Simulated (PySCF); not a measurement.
# input.py for At

Input:

```python
from pyscf import gto, scf

mol = gto.M(
    atom='At 0 0 0',
    basis='sapporo-dkh3-dzp-2012',
    charge=0,
    spin=1,
    verbose=4,
)
mf = scf.UHF(mol)
mf = mf.sfx2c1e()
mf.kernel()
mf.stability(internal=True, external=True)
mf.dip_moment()
print('orbital energies (hartree):', [e[max(0, n-3):n+3].round(4) for e, n in zip(mf.mo_energy, mol.nelec)])
```

```bash
$ python input.py
```

It prints (some set-up lines and the per-cycle HOMO/LUMO lines with their warnings removed):

```
PySCF version 2.14.0

[INPUT] Symbol           X                Y                Z      unit          X                Y                Z       unit  Magmom
[INPUT]  1 At     0.000000000000   0.000000000000   0.000000000000 AA    0.000000000000   0.000000000000   0.000000000000 Bohr   0.0

nuclear repulsion = 0
number of shells = 23
number of NR pGTOs = 221
number of NR cGTOs = 73
basis = sapporo-dkh3-dzp-2012
ecp = {}

******** <class 'pyscf.x2c.sfx2c1e.sfX2C1eUHF'> ********
method = sfX2C1eUHF
initial guess = minao
damping factor = 0
level_shift factor = 0
DIIS = <class 'pyscf.scf.diis.CDIIS'>
SCF conv_tol = 1e-09
SCF max_cycles = 50
number electrons alpha = 43  beta = 42

******** <class 'pyscf.x2c.sfx2c1e.SpinFreeX2CHelper'> ********
approx = 1e
xuncontract = 1
init E= -22869.669053429

cycle= 1 E= -22869.8884156518  delta_E= -0.219  |g|= 0.0789  |ddm|= 1.17
cycle= 2 E= -22869.8923083632  delta_E= -0.00389  |g|= 0.0232  |ddm|= 0.158
cycle= 3 E= -22869.8926347319  delta_E= -0.000326  |g|= 0.0126  |ddm|= 0.0504
cycle= 4 E= -22869.8926659057  delta_E= -3.12e-05  |g|= 0.00192  |ddm|= 0.0132
cycle= 5 E= -22869.8926693968  delta_E= -3.49e-06  |g|= 0.000547  |ddm|= 0.0067
cycle= 6 E= -22869.8926698062  delta_E= -4.09e-07  |g|= 0.000151  |ddm|= 0.00264
cycle= 7 E= -22869.8926698501  delta_E= -4.39e-08  |g|= 3.08e-05  |ddm|= 0.00104
cycle= 8 E= -22869.8926698521  delta_E= -1.98e-09  |g|= 6.31e-06  |ddm|= 0.000224
cycle= 9 E= -22869.8926698522  delta_E= -8.73e-11  |g|= 4.99e-07  |ddm|= 5.23e-05
Extra cycle  E= -22869.8926698522  delta_E= 1.09e-11  |g|= 1.81e-07  |ddm|= 1.91e-06
converged SCF energy = -22869.8926698522  <S^2> = 0.75488605  2S+1 = 2.0048801
uhf_internal: lowest eigs of H = [2.06000432e-06 2.72230036e-06 6.46612525e-01]
<class 'pyscf.x2c.sfx2c1e.sfX2C1eUHF'> wavefunction is stable in the internal stability analysis
uhf_real2complex: lowest eigs of H = [0.00783818 0.00784033 0.38862862]
<class 'pyscf.x2c.sfx2c1e.sfX2C1eUHF'> wavefunction is stable in the real -> complex stability analysis
uhf_external: lowest eigs of H = [-6.33637626e-04 -6.32081662e-04  3.36982555e-06]
<class 'pyscf.x2c.sfx2c1e.sfX2C1eUHF'> wavefunction has an UHF/UKS -> GHF/GKS instability
Dipole moment(X, Y, Z, Debye): -0.00000, -0.00000, -0.00000
orbital energies (hartree): [array([-0.4302, -0.3779, -0.3779,  0.243 ,  0.2665,  0.2665]), array([-0.8972, -0.3566, -0.3566, -0.0516,  0.2709,  0.2709])]
```

In short: E(SCF) = -22869.892670 Eh, 9 cycles, ⟨S²⟩ = 0.755, internal stable; real -> complex stable; UHF/UKS -> GHF/GKS unstable.

Wall time 9.7 s on one thread of a shared host.

The stability test finds a lower solution, so these numbers belong to a saddle point. No search for the lowest solution was made.
